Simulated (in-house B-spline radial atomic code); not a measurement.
Binding energies in Ca8+

NIST's tabulated ground configuration is [Ne] 3s2; each binding energy is the energy of the ion with one electron taken from that subshell, relaxed, less that of the parent. Method: Dirac-Hartree-Fock, average of configuration, Fermi nucleus of rms radius 3.4776 fm. Calculated with an all-electron radial atomic-structure program (B-spline basis). Energies include first-order Breit, QED and recoil terms.

```tsv
subshell	X-ray name	binding energy (eV)	-ε (eV)	relaxation (eV)
1s	K	4231.1	4258.5	22.6
2s	L1	619.4	623.2	3.4
2p1/2	L2	530.6	535.5	4.5
2p3/2	L3	527	531.6	4.5
3s	M1	186.2	186.5	0.2
```

Relaxation = -ε minus the binding energy without Breit, QED and recoil terms.

Emission lines follow as differences of binding energies, with λ = 12398.42 eV·Å / E:

```json
{"line": "K-L3", "holes": "1s → 2p3/2", "energy (eV)": "3704.1", "wavelength (Å)": "3.3472"}
{"line": "K-L2", "holes": "1s → 2p1/2", "energy (eV)": "3700.5", "wavelength (Å)": "3.3505"}
{"line": "L3-M1", "holes": "2p3/2 → 3s", "energy (eV)": "340.8", "wavelength (Å)": "36.38"}
```

Question: What screening constant σ does Moseley's law, E = (3/4)·13.6057 eV·(Z - σ)², need for K-L3?

Answer: σ = 0.95.

Question: What does it cost to remove both a 2p3/2 and a 2p1/2 electron?

Answer: 1124 eV, which is 66.39 eV more than the two single binding energies together.

Question: What does it cost to remove both a 2p3/2 and a 3s electron?

Answer: 744.01 eV, which is 30.83 eV more than the two single binding energies together.

Question: What does it cost to remove both a 1s and a 2p3/2 electron?

Answer: 4846.6 eV, which is 88.57 eV more than the two single binding energies together.

Run times: 16 timed runs behind this took 0.26 to 0.74 s of wall time each (median 0.47 s), on one thread (processor not recorded).
